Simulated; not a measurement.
All-electron atom: Ac78+ in [Ne] 3s1. Method: scalar-relativistic Kohn-Sham, PBE, spin-unpolarised, spherical densities, point nucleus; computed with a radial shooting solver on a logarithmic mesh with Libxc functionals.

Radial electron density D(r) = 4 pi r^2 rho(r):

r (bohr)  D(r) (e/bohr)
0.001816          39.37
0.002031          44.88
0.002254          50.48
0.002501          56.52
0.002797          63.49
0.003104          70.33
0.003444          77.43
0.003821          84.69
0.004274          92.49
0.004743          99.53
0.005263          106.1
0.005886          112.5
0.006531          117.4
0.007247          121.2
0.008106          123.6
0.008995          124.2
0.009981          123.2
0.01107           120.6
0.01239           116.5
0.01374           111.8
0.01525           107.0
0.01706           102.6
0.01893           100.0
0.021             99.77
0.02349           102.6
0.02607           108.2
0.02892           116.1
0.03209           125.3
0.0359            134.7
0.03983           141.1
0.0442            143.1
0.04943           139.1
0.05485           128.9
0.06086           113.5
0.06808           92.82
0.07554           72.57
0.08382           53.82
0.093             38.42
0.104             26.46
0.1154            19.28
0.1281            14.77
0.1433            11.45
0.159             8.861
0.1764            6.410
0.1973            4.032
0.2189            2.297
0.2429            1.132
0.2695           0.4749
0.3015           0.1528
0.3345          0.04350
0.3712         0.009993
0.4151         0.001573
0.4606        0.0002152

D(r) has 2 maxima, at r = 0.00885, 0.0438 bohr, and minima at 0.0202 bohr, inside which lie 1.97 electrons.

Time and hardware: the run behind this took 0.06 s on one thread (processor not recorded).
